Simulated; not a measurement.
The numbers below are computed, except where a source is named.
Kr3+, configuration [Ar] 3d10 4s1.75 4p3 5p0.25 (fractional occupations, a model configuration). Code: a radial shooting solver on a logarithmic mesh with Libxc functionals. Model: scalar-relativistic Kohn-Sham, PBEsol, spin-unpolarised, spherical densities, point nucleus.

Unscreened Slater integrals over Kohn-Sham orbitals (hartree). Empty in this configuration: 4d.

integral,value
"F0(5p,5p)",0.23067
"F2(5p,5p)",0.12447
"F0(5p,4p)",0.28919
"F2(5p,4p)",0.082083
"G0(5p,4p)",0.018858
"G2(5p,4p)",0.025189
"F0(5p,4s)",0.29416
"G1(5p,4s)",0.029161
"F0(5p,3d)",0.31840
"F2(5p,3d)",0.032731
"G1(5p,3d)",0.0099412
"G3(5p,3d)",0.0097205
"F0(5p,4d)",0.27331
"F2(5p,4d)",0.10492
"G1(5p,4d)",0.052313
"G3(5p,4d)",0.044214
"F0(4p,4p)",0.54678
"F2(4p,4p)",0.29036
"F0(4p,4s)",0.57852
"G1(4p,4s)",0.39128
"F0(4p,3d)",0.70537
"F2(4p,3d)",0.15783
"G1(4p,3d)",0.053589
"G3(4p,3d)",0.050093
"F0(4p,4d)",0.45061
"F2(4p,4d)",0.21822
"G1(4p,4d)",0.26325
"G3(4p,4d)",0.16122
"F0(4s,4s)",0.61779
"F0(4s,3d)",0.78376
"G2(4s,3d)",0.069412
"F0(4s,4d)",0.46649
"G2(4s,4d)",0.17821
"F0(3d,3d)",1.6559
"F2(3d,3d)",0.79670
"F4(3d,3d)",0.50202
"F0(3d,4d)",0.52868
"F2(3d,4d)",0.085809
"F4(3d,4d)",0.036070
"G0(3d,4d)",0.030486
"G2(3d,4d)",0.032126
"G4(3d,4d)",0.023607
"F0(4d,4d)",0.39454
"F2(4d,4d)",0.20394
"F4(4d,4d)",0.13458

Derived for the open shells (J is the average intra-shell exchange parameter used in DFT+U). 4p: J = F2/5 = 0.05807 hartree. 5p: J = F2/5 = 0.02489 hartree.

Time and hardware: the calculation behind this needed 0.12 s (wall time) on one thread (processor not recorded).
